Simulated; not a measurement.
Results of a calculation; reference values are marked as such.
Ionisation ladder of uranium, from U XLV to U LXVI. Each ion is in the ground configuration listed by NIST, and IE = E(next ion) - E(this ion). Level of theory: Dirac Kohn-Sham, relativistic LDA (MacDonald-Vosko exchange, VWN5 correlation), spin-unpolarised, spherical densities, finite nucleus; open shells fill j = l - 1/2 first; Fermi nuclear charge, rms radius 5.8571 fm (a radial shooting solver on a logarithmic mesh with Libxc functionals).

| species | configuration | E (hartree) | IE, Delta-SCF (eV) | IE, NIST (eV) | kind | error (eV) |
|---|---|---|---|---|---|---|
| U XLV | [Kr] 4d10 4f2 | -26770.5490 | 2141.3 | 2140 | theory | +1.3 |
| U XLVI | [Kr] 4d10 4f1 | -26691.8595 | 2218.1 | 2220 | theory | -1.9 |
| U XLVII | [Kr] 4d10 | -26610.3440 | 2577.4 | 2578 | theory | -0.6 |
| U XLVIII | [Kr] 4d9 | -26515.6267 | 2648.7 | 2646 | theory | +2.7 |
| U XLIX | [Kr] 4d8 | -26418.2871 | 2720.7 | 2718 | theory | +2.7 |
| U L | [Kr] 4d7 | -26318.3038 | 2793.2 | 2794 | theory | -0.8 |
| U LI | [Kr] 4d6 | -26215.6555 | 2866.3 | 2867 | theory | -0.7 |
| U LII | [Kr] 4d5 | -26110.3215 | 2939.9 | 2938 | theory | +1.9 |
| U LIII | [Kr] 4d4 | -26002.2811 | 3075.0 | 3073 | theory | +2.0 |
| U LIV | [Kr] 4d3 | -25889.2770 | 3151.4 | 3147 | theory | +4.4 |
| U LV | [Kr] 4d2 | -25773.4647 | 3228.4 | 3228 | theory | +0.4 |
| U LVI | [Kr] 4d1 | -25654.8239 | 3305.9 | 3301 | theory | +4.9 |
| U LVII | [Kr] | -25533.3349 | 3602.6 | 3602 | theory | +0.6 |
| U LVIII | [Ar] 3d10 4s2 4p5 | -25400.9412 | 3677.2 | 3675 | theory | +2.2 |
| U LIX | [Ar] 3d10 4s2 4p4 | -25265.8049 | 3752.1 | 3753 | theory | -0.9 |
| U LX | [Ar] 3d10 4s2 4p3 | -25127.9181 | 3827.1 | 3827 | theory | +0.1 |
| U LXI | [Ar] 3d10 4s2 4p2 | -24987.2760 | 4222.6 | 4214 | theory | +8.6 |
| U LXII | [Ar] 3d10 4s2 4p1 | -24832.0966 | 4304.5 | 4299 | theory | +5.5 |
| U LXIII | [Ar] 3d10 4s2 | -24673.9103 | 4525.0 | 4513 | theory | +12.0 |
| U LXIV | [Ar] 3d10 4s1 | -24507.6193 | 4603.0 | 4598 | semi-emp. | +5.0 |
| U LXV | [Ar] 3d10 | -24338.4638 | 7385.8 | 7393 | theory | -7.2 |
| U LXVI | [Ar] 3d9 | -24067.0423 | 7556.9 | 7550 | theory | +6.9 |

Reference values: NIST Atomic Spectra Database (exp. = measured, semi-emp. = semi-empirical, theory = theoretical value adopted there). The ionisation energy per charge of the ion left behind rises most, in proportion, at U LXV ([Ar] 3d10), from 71.921 to 113.63 eV. Spin polarisation and multiplet splitting are left out, so open shells lie too high by an amount that depends on their filling.

Beside tabulated values, note that spin-unpolarised runs miss the spin-polarisation part of the exchange energy of open shells.

Timing: 23 timed runs behind this took 0.07 to 0.12 s of wall time each (median 0.1 s), on one thread (processor not recorded).
